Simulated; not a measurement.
Values are calculated unless marked as measured or tabulated.
Problem. The mean radii <r> (bohr) of the occupied orbitals of an atom or ion are listed with their occupations. Level of theory: scalar-relativistic Kohn-Sham, PW91, spin-polarised, spherical densities, point nucleus (a radial shooting solver on a logarithmic mesh with Libxc functionals).

orbital  occ.      <r>
1s down     1  0.01062
1s up       1  0.01062
2s up       1  0.04463
2s down     1  0.04463
2p up       3  0.04412
2p down     3  0.04412
3s up       1   0.1161
3s down     1   0.1161
3p up       3   0.1247
3p down     3   0.1247
3d up       5   0.1146
3d down     5   0.1146
4s up       1   0.2482
4s down     1   0.2482
4p up       3   0.2758
4p down     3   0.2758
4d up       5   0.2847
4d down     5   0.2847
4f up       7   0.2720
4f down     7   0.2720
5s up       1   0.4951
5s down     1   0.4951
5p up       3   0.5696
5p down     3   0.5696
5d up       5   0.6491
5d down     5   0.6488
6s up       1    1.048
6s down     1    1.043
6p up       3    1.313
6p down     3    1.303
5f up       7   0.8289
5f down     7   0.8235
6d up       3    1.814

Name the element and its charge. Open shells, if any, are filled with parallel spins first.

Solution. Z = 107, bohrium, charge +4: Bh4+ in [Rn] 5f14 6d3. The 1s radius gives Z: for a bare nucleus <r> = (2 gamma + 1)/(2Z) with gamma = sqrt(1 - (Z/c)^2), 0.01051 bohr for Z = 107, and screening makes it slightly larger (0.01062 here). The occupations add up to 103, and the charge is Z minus that.

The run behind this took 0.44 s (wall time) on one thread (processor not recorded).
